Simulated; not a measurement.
One change: `[CH3][Al]([Cl])[BH]O` becomes `[CH3][Al]([SiH3])[Cl]`.

PBE0-D4/def2-TZVP geometries, multiplicity 1. Each molecule was computed in one conformer, which needn't be the lowest.

| property | `[CH3][Al]([Cl])[BH]O` |
| --- | --- |
| LUMO energy (PBE0/def2-TZVPP) / eV | -1.37 |
| HOMO energy (B3LYP/def2-TZVPP) / eV | -6.86 |
| HOMO–LUMO gap (PBE0/def2-TZVPP) / eV | 5.68 |
| HOMO–LUMO gap (B3LYP/def2-TZVPP) / eV | 5.30 |
| size of the dipole moment (B3LYP/def2-TZVPP) / D | 2.92 |
| HOMO energy (PBE0/def2-TZVPP) / eV | -7.04 |

(1) What does the change do to each property? (An estimate is asked.)

Answers

(1) The program gave:
```
                                        property  `[CH3][Al]([SiH3])[Cl]`  shift
              LUMO energy (PBE0/def2-TZVPP) / eV                    -1.59  -0.22
             HOMO energy (B3LYP/def2-TZVPP) / eV                    -7.35  -0.49
            HOMO–LUMO gap (PBE0/def2-TZVPP) / eV                     5.96   0.28
           HOMO–LUMO gap (B3LYP/def2-TZVPP) / eV                     5.59   0.29
size of the dipole moment (B3LYP/def2-TZVPP) / D                     1.67  -1.25
              HOMO energy (PBE0/def2-TZVPP) / eV                    -7.55  -0.51
```

With PBE0 the HOMO falls by 0.51 eV and the LUMO falls by 0.22 eV, so the gap widens by about 0.29 eV. PBE moves the HOMO by -0.59 eV and ωB97M-V by -0.40 eV. Dipoles are sizes alone; their direction can turn.

B3LYP here is the variant with VWN-RPA as its local correlation; programs differ in this.

Positive LUMOs are unbound, so they and the gaps depend on the basis.

Wall-clock times of runs on species here (10 atoms): PBE0-D4/def2-TZVPP single point (2 runs), 1.9 to 2.7 s each on 2 to 4 threads; B97M-V/def2-TZVPP single point, 4.4 s on 2 threads; wB97M-V/def2-TZVPP single point (2 runs), 6.5 to 10 s each on 2 to 4 threads; PBE0-D4/def2-TZVP vibrational analysis, 76 s on 2 threads; PBE0-D4/def2-TZVP relaxation (2 runs), 13 s to 3.3 min each on 2 to 4 threads. The processor was Arm Neoverse V1 (where recorded). Some hosts were shared, so the times are rough. The program was a development build.
